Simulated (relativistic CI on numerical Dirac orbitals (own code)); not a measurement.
What each ingredient does to the levels of No5+

Base calculation: Dirac-Coulomb-Breit CI, separate exchange-only KLI orbitals for each configuration, model QED (radiative potential, 1s self-energy scaled to tabulated hydrogen-like ionisation energies), valence Slater integrals scaled by 0.85, P86 correlation energy added to each configuration.

Configurations in the expansion (outside the closed core [Xe] 4f14 5d10): 5f¹¹6s²6p⁶, 5f¹³6s²6p⁴, 5f¹²6s²6p⁵, 5f¹¹6s²6p⁵6d, 5f¹⁰6s²6p⁶6d, 5f¹⁰6s²6p⁶7s, 5f¹⁰6s²6p⁶5g, 5f¹¹6s²6p⁵6f, 5f¹⁰6s²6p⁶7p, 5f¹¹6s6p⁶6d, 5f¹³6p⁶, 5f¹³6s6p⁵, 5f⁹6s²6p⁶7s², 5f¹²6s6p⁵7s. Levels of other configurations are missing.

Variants: (1) no correlation estimate; (2) Slater integrals left unscaled; (3) only the first 3 configurations; (4) non-relativistic limit. Shifts of the energy above 5f¹¹6s²6p⁶ ⁴I°15/2, in cm⁻¹, for the lowest level and the first level of each name with at least 55 % of one term (blank where a level changes its place among those of its configuration and J or its character, or is not in the variant):

| Level | Base | Δ(1) | Δ(2) | Δ(3) | Δ(4) |
| --- | --- | --- | --- | --- | --- |
| 5f¹¹6s²6p⁶ ⁴I°15/2 | 0.0 | 0.0 | 0.0 | 0.0 | 0.0 |
| 5f¹¹6s²6p⁶ ⁴I°13/2 | 16927.4 | -0.2 | -181.0 | -8.2 | -16927.3 |
| 5f¹¹6s²6p⁶ ⁴F°7/2 | 28449.1 | +0.7 | +2117.0 | +279.9 | -11939.4 |
| 5f¹¹6s²6p⁶ ²K°15/2 | 32867.5 | -0.4 | +2881.7 | +173.4 | -13015.8 |
| 5f¹¹6s²6p⁶ ⁴G°9/2 | 34336.5 | +0.6 | +2588.6 | +324.8 |  |
| 5f¹¹6s²6p⁶ ²P°1/2 | 38024.0 | +15.8 | +3108.4 | +283.9 | -13646.3 |
| 5f¹¹6s²6p⁶ ⁴D°7/2 | 44313.0 | -1.1 | +4448.9 | +543.9 |  |
| 5f¹¹6s²6p⁶ ²L°17/2 | 46290.9 | -5.4 | +5094.7 | +378.2 |  |
| 5f¹¹6s²6p⁶ ²L°15/2 | 63014.7 | -4.3 | +4830.5 | +351.3 |  |
| 5f¹¹6s²6p⁶ ⁴D°1/2 | 64123.7 | +2.7 | +4670.0 | +583.7 |  |
| 5f¹¹6s²6p⁶ ²F°5/2 | 80257.3 | -0.6 | +7891.7 | +909.0 |  |
| 5f¹²6s²6p⁵ ⁴I°15/2 | 103566.1 | +1301.3 | +422.9 | +1224.4 | -99609.1 |
| 5f¹²6s²6p⁵ ⁴H°13/2 | 104058.5 | +1296.0 | +414.6 | +1466.5 | -105195.6 |
| 5f¹²6s²6p⁵ ⁴I°13/2 | 125825.9 | +1295.7 | +1693.9 | +1371.5 | -121868.9 |

At this charge configurations can still be misplaced by up to about 7 % of their energy. Levels and lines within the n = 5 or 6 shells can be off by up to 10 % or somewhat more, and those that change n by about 2 %, since core polarisation is missing. Levels that differ in their count of f electrons can be misplaced by several ten thousand cm⁻¹, since the correlation energy of f electrons is missing or only estimated; rates across such gaps can be off by orders of magnitude.

Ionisation energy from the two ground configurations alone: base 78.43 eV; no correlation estimate 76.75 eV; Slater integrals left unscaled 78.19 eV. The NIST ASD value (theoretical) is 74 eV. The gap of more than 2 % comes from missing correlation, or from a tabulated value that is itself an estimate.

LS names give the leading component of a level, which can be under half, so a name can repeat, a term be missing and a line seem to break the LS rules.

Timing: 5 timed runs behind this took 0.7 to 30 s of wall time each (median 30 s), on one thread (processor not recorded).
